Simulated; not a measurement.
A set of 12 reactions (atomization), with CCSD(T)/CBS values in kJ/mol:

| reaction | ΔE |
| --- | --- |
| `[CH2]B(C)F`• → B• + 2 C• + F• + 5 H• | 3572.2 |
| `B[CH2][GeH2][SeH]` → B• + C• + Ge• + 7 H• + Se• | 3513.5 |
| `C[CH]1[SiH2][Zn]1` → 2 C• + 6 H• + Si• + Zn (atom) | 3062.9 |
| `O[SiH2]C[SiH](O)F` → C• + F• + 7 H• + 2 O• + 2 Si• | 4989.5 |
| `[F][GeH2][C]1=CC1` → 3 C• + F• + Ge• + 5 H• | 3796.1 |
| `CC[O][Ga]([CH3])[F]` → 3 C• + F• + Ga• + 8 H• + O• | 5311.7 |
| `NC[O][SbH2]` → C• + 6 H• + N• + O• + Sb• | 3232.0 |
| `[NH2][GeH2][O][SiH](N)Cl` → Cl• + Ge• + 7 H• + 2 N• + O• + Si• | 4470.2 |
| `C#C[O][GeH2][SiH3]` → 2 C• + Ge• + 6 H• + O• + Si• | 3793.2 |
| `O=[CH][GaH2]` → C• + Ga• + 3 H• + O• | 1900.9 |
| `OC(F)F` → C• + 2 F• + 2 H• + O• | 2311.5 |
| `C[O][InH2]` → C• + 5 H• + In• + O• | 2451.9 |

Isolated molecules relaxed with PBE0-D4/def2-TZVP; ΔE leaves out vibrations. CCSD(T)/CBS adds triple-zeta CCSD(T) − MP2 to the extrapolated MP2 energy (def2 sets, frozen cores). This one scheme is used for every species, atoms too. DFT in def2-TZVPP. B3LYP here is the variant with VWN-RPA as its local correlation; programs differ in this. Open shells (•) are unrestricted, without spin–orbit coupling. Spin–orbit coupling would lower the free atoms: a little for B, C, Cl, F, O, Si; clearly for Ga, Ge, Se; strongly for In. Elements past krypton have def2 core potentials. Bonds to Ga, Ge, In, Sb, Se, Zn are less sure, by a few kJ/mol each and by 10 to 20 or more in all where they break to atoms, as the def2 sets lack core-valence functions. Scalar relativity is left out up to krypton. One conformer a species, not always the lowest.

Task: Give the mean, mean absolute and largest difference (level minus CCSD(T)/CBS, kJ/mol) for: PBE-D4, PBE0-D4, B3LYP-D4, ωB97X-V, B2PLYP, PBE, PBE0, HF/def2-TZVPP, CCSD/def2-TZVPP, CCSD(T)/def2-TZVPP, HF/def2-QZVPP, SCS-MP2/def2-QZVPP, HF/CBS(def2), CCSD/CBS(def2). (Best estimate.)

Result: The calculation gave: 
```
             level     mean  mean absolute  largest
            PBE-D4     52.1           52.6     96.9
           PBE0-D4    -15.6           28.5    -80.6
          B3LYP-D4    -15.9           22.7    -50.7
           ωB97X-V      6.5            9.1     20.8
            B2PLYP    -47.5           47.5    -86.4
               PBE     31.9           43.0     83.0
              PBE0    -32.8           38.8   -106.9
     HF/def2-TZVPP  -1003.5         1003.5  -1406.0
   CCSD/def2-TZVPP   -144.4          144.4   -213.2
CCSD(T)/def2-TZVPP    -89.7           89.7   -142.7
     HF/def2-QZVPP   -998.0          998.0  -1399.3
SCS-MP2/def2-QZVPP      8.1           14.9     27.6
      HF/CBS(def2)   -997.1          997.1  -1398.2
    CCSD/CBS(def2)    -54.7           54.7    -72.8
```

The largest T1 diagnostic in the set is 0.019, for `C[CH]1[SiH2][Zn]1` (customary mark 0.02).

CCSD(T)/CBS is a level of theory with its own doubt, and the functionals carry their triple-zeta basis error, so these figures describe this set and don't rank the functionals.

Wall times of runs on species here (6 to 14 atoms): PBE-D4/def2-TZVPP single point (12 runs), 1.3 to 6.5 s each on 2 to 4 threads, plus one NVIDIA H100 GPU for 3 of the runs; PBE0-D4/def2-TZVPP single point (12 runs), 1.4 to 7.5 s each on 2 to 4 threads, plus one NVIDIA H100 GPU for 3 of the runs; wB97X-V/def2-TZVPP single point (12 runs), 3.7 to 12 s each on 2 to 4 threads, plus one NVIDIA H100 GPU for 3 of the runs; MP2/def2-QZVPP single point (11 runs), 6 to 37 s each on 2 to 4 threads, plus one NVIDIA H100 GPU for 3 of the runs; CCSD(T)/def2-TZVPP single point (11 runs), 6 s to 5.3 min each on 2 to 4 threads, plus one NVIDIA H100 GPU for 3 of the runs; PBE0-D4/def2-TZVP vibrational analysis (8 runs), 39 s to 4 min each on 2 to 4 threads. They ran on various AMD EPYC, Arm Neoverse and Intel Xeon processors (where recorded). Some hosts and some GPUs were shared, and the program was a development build.
